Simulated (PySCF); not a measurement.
The same groups moved round the core (propene hydroxy+silyl). Isolated molecules, 0 K electronic values unless said otherwise. One relaxed conformer stands for each flexible species; it need not be the lowest. Strings in code marks are SMILES. Quantity: electronic energy of isomers of C3H8OSi relative to `C/C(O)=C/[SiH3]` (C–C–O–H torsion 180°). Level 1: PBE-D3(BJ)/def2-TZVP // PBE0-D3(BJ)/def2-TZVP (PySCF). Level 2: ωB97X-D3(BJ)/def2-TZVP // PBE0-D3(BJ)/def2-TZVP (PySCF).

```csv
case,level 1 (kcal/mol),level 2 (kcal/mol)
`C/C([SiH3])=C/O` (C–C–O–H torsion 180°),4.7,4.8
"`O/C=C/C[SiH3]` (H–O–C–C torsion -1°, C–C–C–Si torsion -111°)",5.8,6.4
"`OC/C=C/[SiH3]` (H–O–C–C torsion 58°, O–C–C–C torsion -126°)",11.6,10.7
"`OC/C=C\[SiH3]` (H–O–C–C torsion 73°, O–C–C–C torsion 8°)",11.9,10.7
"`C=C([SiH3])CO` (Si–C–C–O torsion -45°, C–C–O–H torsion -59°)",12.1,10.5
"`C=C[C@@H](O)[SiH3]` (C–C–C–Si torsion 120°, Si–C–O–H torsion -66°)",15.2,withheld
```

Q: Fit level 2 = a + b·x to the 5 complete rows by least squares, with x = level 1 in kcal/mol. Give a, b and the rms residual, and predict the withheld value.

A: Means of the 5 rows: x̄ = 9.22, ȳ = 8.62 kcal/mol. Σ(x − x̄)² = 53.268 and Σ(x − x̄)(y − ȳ) = 40.798, so b = 0.766 and a = ȳ − b·x̄ = 1.56 kcal/mol. The rms residual is 0.30 kcal/mol. At x = 15.2 the line gives 13.2 kcal/mol, outside the range of the fitted rows. The run for `C=C[C@@H](O)[SiH3]` (C–C–C–Si torsion 120°, Si–C–O–H torsion -66°) gave 15.0 kcal/mol, so the line is off by 1.8 kcal/mol, more than twice the rms residual.

Codes: PySCF.
